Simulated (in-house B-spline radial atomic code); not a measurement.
**Ionising U9+ with different functionals**

Computed with a radial B-spline atomic code at the basis-set limit: four-component Dirac-Coulomb Hamiltonian, Fermi nucleus of rms radius 5.8571 fm, spin-restricted, spherical fractional occupations for the functionals. The ionisation energy is the difference of two self-consistent energies, [Xe] 4f14 5d10 6s2 6p3 → [Xe] 4f14 5d10 6s2 6p2, without Breit or QED terms; ε is the level of the shell that loses the electron (mean over j). The electron is taken from both j subshells in proportion to 2j + 1, so the result is a j average, not the step between ground levels.

Hybrids are left out here: with spherical fractional occupations of an open shell their exact exchange keeps a self-interaction that integer-occupation calculations don't have.

```csv
method,rung,ΔSCF (eV),-ε(6p) (eV)
LDA VWN5,LDA,136.30,129.01
relativistic LDA,LDA,136.14,128.86
LDA PW92,LDA,136.30,129.01
LDA exchange-only,LDA,134.59,127.30
PBE,GGA,135.77,128.53
PBEsol,GGA,135.89,128.65
BLYP,GGA,?,?
RPBE,GGA,?,?
PW91,GGA,135.92,128.66
BP86,GGA,135.98,128.73
AM05,GGA,135.92,128.68
OLYP,GGA,135.83,128.64
```

(1) What does RPBE give?

(2) What does BLYP give?

(3) How do they compare with the NIST value?

Results:

(1) ΔSCF 135.62 eV, and -ε(6p) = 128.41 eV.

(2) ΔSCF 135.72 eV, and -ε(6p) = 128.44 eV.

(3) NIST lists 129 eV ± 2.2 (tabulated theory, ground level to ground level). Errors run from +5.69 to +7.40 eV. The correlated functionals all miss on the same side by more than they spread, so the cause is common to them (Breit-QED terms, spin polarisation, the choice among j levels, multiplet and fine-structure energies, or a listed next ion that isn't the cheapest removal here) and closeness doesn't rank the functionals.

Timing: 12 timed runs behind this needed 3.2 to 3.7 s of wall time each (median 3.3 s), on one thread (processor not recorded).
